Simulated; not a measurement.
Reactions of `O=C[SiH](O)S`.

Gas-phase electronic energies from the program, PBE0-D4/def2-TZVP geometries. CCSD(T)/CBS adds triple-zeta CCSD(T) − MP2 to the extrapolated MP2 energy (def2 sets, frozen cores). This one scheme is used for every species. Double bonds are as drawn, so ΔE can hold a change between cis and trans. DFT in def2-TZVPP. B3LYP here is the variant with VWN-RPA as its local correlation; programs differ in this. Elements past krypton have def2 core potentials. For Sn outer-core shells are correlated without core-valence functions, which leaves a few kJ/mol of doubt a bond. One conformer a species, not always the lowest.

```csv
reaction,B3LYP-D4 (kcal/mol),HF/CBS(def2) (kcal/mol)
`O=C[SiH](O)S` + CH₃SH → `CS[SiH](O)S` + `C=O`,-17.8,-17.6
`O=C[SiH](O)S` + `[SiH3]S` → `O=CS[SiH3]` + `O[SiH2]S`,-6.1,-3.2
`O=C[SiH](O)S` + CH₃OH → `CO[SiH](O)S` + `C=O`,-28.7,-33.5
`O=C[SiH](O)S` + `CCN` → `NCCC=O` + `O[SiH2]S`,0.5,-3.2
`O=C[SiH](O)S` + `C/N=C(/O)F` → `O[SiH](F)S` + `C/N=C(/O)C=O`,-44.7,-45.7
`O=C[SiH](O)S` + `[SnH4]` → `O=C[SiH](O)[SnH3]` + H₂S,13.5,16.1
`O=C[SiH](O)S` + H₂O → `O[SiH](O)S` + `C=O`,-27.8,-33.8
`O=C[SiH](O)S` + HCl → `O[SiH](S)Cl` + `C=O`,-26.9,-30.8
`O=C[SiH](O)S` + `FC[SiH2]CF` → `O=C[SiH](O)CF` + `FC[SiH2]S`,1.9,0.8
`O=C[SiH](O)S` + CH₃OH → `CO[SiH](O)C=O` + H₂S,-10.9,-14.8
```

Q: Give the CCSD(T)/CBS values in the same order. (An estimate is asked.)

A: The calculation gave: -18.7, -4.9, -29.1, -0.2, -47.1, 13.5, -27.8, -27.5, 1.6, -10.6 kcal/mol.

Largest T1 diagnostic: 0.017, for `O=CS[SiH3]`.

Wall-clock times of runs on species here (2 to 12 atoms): PBE0-D4/def2-TZVPP single point (25 runs), 0.2 to 4.7 s each; B3LYP-D4/def2-TZVPP single point (25 runs), 0.25 to 6.5 s each; PBE0-D4/def2-TZVP vibrational analysis (17 runs), 0.8 s to 1.9 min each; CCSD(T)/def2-TZVPP single point (25 runs), 0.25 s to 6.2 min each. They ran on 2 to 4 threads of various AMD EPYC, Arm Neoverse and Intel Xeon processors (where recorded). Some hosts were shared, and the program was a development build.
